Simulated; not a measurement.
Polarisability of the francium ion Fr4+, [Hg] 6p3, at imaginary frequency. All-electron calculation, scalar-relativistic Kohn-Sham, exchange-only LDA, spin-unpolarised, spherical densities, finite nucleus; Fermi nuclear charge, rms radius 5.6951 fm. Program: a radial shooting solver on a logarithmic mesh with Libxc functionals. Response by self-consistent Sternheimer equations with the Hartree and adiabatic exchange-only LDA kernel, the relativistic mass of each level held fixed and spin-orbit coupling left out.

w (hartree),alpha1(iw) (bohr^3)
0.00266,8.395
0.0143,8.393
0.0360,8.381
0.0697,8.344
0.118,8.250
0.186,8.047
0.280,7.651
0.413,6.956
0.605,5.892
0.892,4.532
1.35,3.130
2.12,1.937
3.59,1.025
6.94,0.4048
17.5,0.09804

Static values: alpha1 = 8.395 bohr^3 (1.244 angstrom^3; uncoupled 14.05). C6 = 55.02, triple-dipole C9 = 322.7 atomic units. One-pole (London) frequency 4 C6 / (3 alpha1^2) = 1.041 hartree, against 1.699 for minus the highest occupied eigenvalue.

Timing: the run behind this needed 1.8 s of wall time on one thread (processor not recorded).
